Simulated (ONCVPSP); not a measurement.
# Building the ONCV potential for neodymium (PBE, fully relativistic).

ONCVPSP 4.0.1 input, shortened (lines: element, Z, core and valence counts, functional; n l f; lmax; l rc ep ncon nbas qcut; lloc lpopt rc5 dvloc0; l nproj debl; icmod fcfact rcfact), PBE, fully relativistic:

```
  Nd 60.00    9    4        4      upf
    1    0    2.00
    2    0    2.00
    2    1    6.00
    3    0    2.00
    3    1    6.00
    3    2   10.00
    4    0    2.00
    4    1    6.00
    4    2   10.00
    4    3    4.00
    5    0    2.00
    5    1    6.00
    6    0    2.00
    3
    0    2.25    0.00    5    8    5.10
    1    2.30    0.00    5    9    5.00
    2    2.40    0.16    4    8    3.40
    3    1.45    0.00    4    9   12.60
    4    4    1.15    3.00
    0    2    2.20
    1    2    2.00
    2    3    0.30
    3    2    2.20
    1    0.50    0.00
```

Open shells are filled in proportion to 2j + 1.

In the d channel the program set the typed energies aside and used 0.050, 0.350, 0.650 Ha (j = l + 1/2; the other j can differ).

All-electron outer shells of the reference configuration (PBE, scalar-relativistic, ld1.x):

| shell | level (eV) | outermost node (bohr) | outermost maximum (bohr) |
| --- | --- | --- | --- |
| 5s | -40.46 | 0.72 | 1.32 |
| 5p | -22.09 | 0.77 | 1.50 |
| 6s | -3.50 | 1.77 | 3.78 |
| 4f | -1.75 | – | 0.67 |

**Question.** Does the generator finish with these settings?

**Answer.** Yes, a potential is produced and its reference levels are reproduced.

**Question.** Estimate the cutoffs (Ha) at which the residual kinetic energy of the hardest occupied pseudo-wave falls to 1 and 0.1 mHa per electron.

**Answer.** 64 Ha and 78 Ha.

**Question.** Does the potential have ghost states?

**Answer.** Ghosts flagged at negative energy: d5/2 at -39.4 eV, d3/2 at -81.2 eV; GHOST(+) flagged for s at 76.7 eV. A true bound ghost makes a file unfit for plane-wave use.

**Question.** Which valence shell sets the plane-wave cutoff?

**Answer.** 4f: 64 Ha for 1 mHa per electron, against 11 Ha for 5s.

Tests left out (the all-electron energies of this program are off by 10 to 40 meV for near-neutral 4f atoms).

Cost: the ONCVPSP run behind this took 8.2 s on one thread (processor not recorded).
